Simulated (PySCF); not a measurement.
# Identify the compound

The spectra below were simulated for a compound C6H6O3.

1H NMR (500 MHz, computed): δ 8.27 (m, 1H), 7.45 (m, 1H), 7.03 (m, 1H), 4.07 (s, 3H).

13C{1H} NMR (computed): δ 169.8, 154.7, 147.3, 126.9, 118.6, 53.7.

PySCF 2.14.0 with density-fitted response routines calculation with geometry: GFN2-xTB and PBE0/pcSseg-1 with gauge-including orbitals; non-relativistic, gas phase, a single conformation, fast rotation and ring inversion assumed for equivalent nuclei.

Shifts are taken against calculated references (same method and geometry level): TMS for 1H (31.72 ppm), 13C (186.93 ppm).

Choose the structure that fits.
A. CC(=O)c1ccc(O)o1
B. COC(=O)c1ccoc1
C. CC(=O)C1=COC(=O)C1
D. C[C@H]1OC(=O)C=CC1=O
E. CCC1=CC(=O)OC1=O

Answers

B. 

- The formula gives 4 degrees of unsaturation (1 ring in the answer).
- 6 carbon signals for 6 carbons: no two carbons are equivalent.
- Carbon types of the structure: 2 × C, 3 × CH, 1 × CH3, which accounts for all hydrogens.
- δC 169.8: ester carbonyl carbon; it is a carbonyl in resonance with an O or N lone pair, the region of acids, esters and amides.
- δC 154.7, 147.3: aromatic CH next to the ring oxygen.
- δC 126.9: substituted aromatic carbon.
- δC 118.6: aromatic CH.
- δC 53.7: methyl carbon bonded to O; the inductive effect lowers its shielding.

The others: CCC1=CC(=O)OC1=O would give 3 signals for carbon-bound and other non-exchanging H, not 4; C[C@H]1OC(=O)C=CC1=O has carbons computed at 202.0, 163.6, 144.3, 143.2, 84.4, 26.3; CC(=O)c1ccc(O)o1 would give 3 signals for carbon-bound and other non-exchanging H, not 4; CC(=O)C1=COC(=O)C1 would give 3 signals for carbon-bound and other non-exchanging H, not 4.

Shifts are as computed. Against solution values, carbons near 30 ppm lie about +3 ppm off and those near 130 ppm about +5 ppm. Of 1211 compounds with measured shifts, 218 miss one by over three times the rms of a fit or turn the order of signals round; such compounds aren't used in these exercises. No couplings were computed; multiplicities are counted from neighbouring protons, with m where these are inequivalent, close in shift, in a saturated or five-membered ring or joined by F or P, and br s for small geminal =CH2 splittings.

Run times: 5 timed runs behind this (PBE0/pcSseg-1 NMR shielding; inputs of 15 atoms) took 22 to 72 s of wall time each (median 34 s), on one thread of various Arm Neoverse processors (where recorded). Some hosts were shared with other jobs, which can slow a run.
